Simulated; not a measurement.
All-electron atom: Hf8+ in [Kr] 4d10 4f13 5s2 5p3. Calculated with a radial shooting solver on a logarithmic mesh with Libxc functionals: Dirac Kohn-Sham, BLYP, spin-unpolarised, spherical densities, point nucleus; open shells fill j = l - 1/2 first.

Radial electron density D(r) = 4 pi r^2 rho(r):

```
   r/bohr * D(r) (the largest magnitude, 130, reaches the edge; | marks zero)
 0.001063 |  *
 0.001217 |   *
 0.001406 |    *
 0.001611 |     *
  0.00186 |      *
 0.002131 |        *
 0.002461 |          *
  0.00282 |            *
 0.003256 |               *
 0.003731 |                  *
 0.004309 |                     *
 0.004936 |                        *
 0.005701 |                            *
 0.006531 |                               *
 0.007543 |                                   *
 0.008642 |                                      *
 0.009981 |                                        *
  0.01143 |                                         *
  0.01321 |                                          *
  0.01513 |                                         *
  0.01747 |                                        *
  0.02002 |                                      *
  0.02312 |                                     *
  0.02649 |                                     *
  0.03059 |                                      *
  0.03505 |                                         *
  0.04047 |                                              *
  0.04637 |                                                  *
  0.05355 |                                                      *
  0.06135 |                                                      *
  0.07085 |                                                   *
  0.08118 |                                               *
  0.09375 |                                           *
   0.1074 |                                          *
    0.124 |                                            *
   0.1421 |                                               *
   0.1641 |                                                 *
    0.188 |                                              *
   0.2172 |                                       *
   0.2488 |                              *
   0.2873 |                         *
   0.3292 |                        *
   0.3802 |                           *
   0.4356 |                             *
    0.503 |                           *
   0.5763 |                      *
   0.6656 |               *
   0.7625 |           *
   0.8806 |       *
    1.009 |     *
    1.165 |   *
    1.335 |  *
    1.542 |*
    1.766 |*
     2.04 *
    2.337 *
    2.699 *
    3.092 *
    3.571 *
```

D(r) has 4 maxima, at r = 0.0130, 0.0585, 0.163, 0.436 bohr, and minima at 0.0252, 0.106, 0.309 bohr, inside which lie 2.01, 11.13, 29.84 electrons.

Time and hardware: the calculation behind this took 0.13 s (wall time) on one thread (processor not recorded).
